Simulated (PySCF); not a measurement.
A GIAO shielding run with PySCF (density fitting, non-relativistic, gas phase) on CF3C(O)NHCH3 (CNC(=O)C(F)(F)F, C₃H₄F₃NO):

```
{"job": {"kind": "nmr", "xc": "HF", "basis": "pcSseg-1", "pop": false}, "charge": 0, "multiplicity": 1}
C     -1.919989    -0.083997     0.003084
N     -0.548996     0.339493     0.115228
C      0.478977    -0.485294    -0.166127
O      0.402389    -1.638193    -0.520710
C      1.869491     0.154052     0.018129
F      2.505330    -0.424122     1.028392
F      1.793348     1.470342     0.282257
F      2.591441     0.000933    -1.080570
H     -2.460821     0.506603    -0.752876
H     -1.918823    -1.137639    -0.304067
H     -2.445753     0.005901     0.966316
H     -0.337702     1.291981     0.382690
```

Hardware: 1 thread of an x86-64 server CPU, shared host.

(1) How large is the calculation?

(2) How long does it take?

(3) And these other runs on the same molecule and hardware: GIAO shielding at B3LYP/pcSseg-1; GIAO shielding at B97-2/pcSseg-1; GIAO shielding at BP86/pcSseg-1; GIAO shielding at PBE/pcSseg-1; GIAO shielding at mPW1PW91/pcSseg-1; GIAO shielding at PBE0/pcSseg-0?

Answers

(1) 64 electrons, 156 basis functions and 805 auxiliary functions.

(2) 10 s of wall time, with 12 SCF cycles and 8 response iterations. Times on a shared host scatter by some tens of per cent.

(3) B3LYP/pcSseg-1: 156 functions, 12 s; B97-2/pcSseg-1: 156 functions, 12 s; BP86/pcSseg-1: 156 functions, 20 s; PBE/pcSseg-1: 156 functions, 20 s; mPW1PW91/pcSseg-1: 156 functions, 12 s; PBE0/pcSseg-0: 80 functions, 6.4 s.
